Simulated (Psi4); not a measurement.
Psi4 was given this input:
```
memory 2 GB

molecule mol {
1 2
S     0.011647   -0.003457    0.315727
O    -0.031562    1.262969   -0.301200
O     0.008268   -1.256054   -0.330254
}

set {
  basis sto-3g
  reference uks
  scf_type pk
  puream true
  d_convergence 1e-8
  dft_radial_points 99
  dft_spherical_points 590
}

energy('pbe0')
print_variables()
```

**Question.** What does this run give for the number of basis functions, <S^2>?

**Answer.** 
```
Item                       Result
-------------------------  ------
number of basis functions      19
<S^2>                       0.757
```

These values belong to the state on which the SCF converged, which isn't shown to be the lowest.
